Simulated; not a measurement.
Results of a calculation; reference values are marked as such.
All-electron atom: Fm2+ in [Rn] 5f12. Level of theory: Dirac Kohn-Sham, PBE, spin-unpolarised, spherical densities, point nucleus; open shells fill j = l - 1/2 first (a radial shooting solver on a logarithmic mesh with Libxc functionals).

Unscreened Slater integrals over Kohn-Sham orbitals (eV). Large and small components are both included.

F0(5f7/2,5f7/2): 22.014
F2(5f7/2,5f7/2): 10.727
F4(5f7/2,5f7/2): 6.9505
F6(5f7/2,5f7/2): 5.0862
F0(5f7/2,5f5/2): 22.406
F2(5f7/2,5f5/2): 10.938
F4(5f7/2,5f5/2): 7.0955
G2(5f7/2,5f5/2): 10.919
G4(5f7/2,5f5/2): 7.0858
G6(5f7/2,5f5/2): 5.1888
F0(5f7/2,6p3/2): 16.740
F2(5f7/2,6p3/2): 7.0597
G2(5f7/2,6p3/2): 4.4868
G4(5f7/2,6p3/2): 3.2979
F0(5f7/2,6p1/2): 19.027
G4(5f7/2,6p1/2): 4.6949
F0(5f5/2,5f5/2): 22.816
F2(5f5/2,5f5/2): 11.171
F4(5f5/2,5f5/2): 7.2579
F0(5f5/2,6p3/2): 16.899
F2(5f5/2,6p3/2): 6.9835
G2(5f5/2,6p3/2): 4.2597
G4(5f5/2,6p3/2): 3.1587
F0(5f5/2,6p1/2): 19.261
G2(5f5/2,6p1/2): 6.3503
F0(6p3/2,6p3/2): 14.624
F2(6p3/2,6p3/2): 7.9668
F0(6p3/2,6p1/2): 15.816
G2(6p3/2,6p1/2): 7.8470
F0(6p1/2,6p1/2): 17.503

Time and hardware: the run behind this needed 0.3 s of wall time on one thread (processor not recorded).
